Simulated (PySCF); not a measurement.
Task: Write Cartesian coordinates for `Fc1cncn1[SiH3]` as optimised with PBE0-D3(BJ)/def2-SVP.

Result: 
```xyz
12
C3H5FN2Si angstrom
F     -0.2409    1.8632    0.1020
C     -0.6123    0.6063   -0.0539
C     -1.8402    0.0233   -0.1789
N     -1.6636   -1.3313   -0.3199
C     -0.3791   -1.5395   -0.2800
N      0.3460   -0.3735   -0.1150
Si     2.1148   -0.1740    0.0008
H     -2.8183    0.4998   -0.1743
H      0.1146   -2.5084   -0.3636
H      2.6544   -1.5519   -0.1398
H      2.4629    0.4114    1.3227
H      2.5861    0.7087   -1.0992
```

Any rigid rotation of these coordinates is as good. Atoms count from 1 in this order. The 7 heavy atoms lie in one plane (0.001 Å rms). The C–N distances run from 1.302 Å (N4–C5, aromatic) to 1.383 Å (C5–N6, aromatic), a spread of 0.081 Å. The 5-membered ring C2–C3–N4–C5–N6 has internal angles of 104.0° to 112.7°; it is planar, 0.00 Å rms from its mean plane, widest ring torsion 0°. N6 (pyrrole-type nitrogen) is planar (angles 128.5°, 127.6° and 104.0°, sum 360.0°, 0.00 Å off the plane of its three neighbours).

Bonds between heavy atoms (Å): F1–C2 1.320, C2–C3 1.365, C3–N4 1.373, N4–C5 1.302, C5–N6 1.383, N6–Si7 1.784, C2–N6 1.372.

Method: PySCF, PBE0-D3(BJ)/def2-SVP geometry optimisation, gas phase.

Point group: Cs (every atom within 0.08 Å of its image). No frequency check.

Run time: the PBE0-D3(BJ)/def2-SVP geometry optimisation behind this (12 atoms in its input) needed 63 s (wall time) on one thread of Arm Neoverse N1, with a peak memory of 0.49 GiB. The host was shared, so the time is rough.
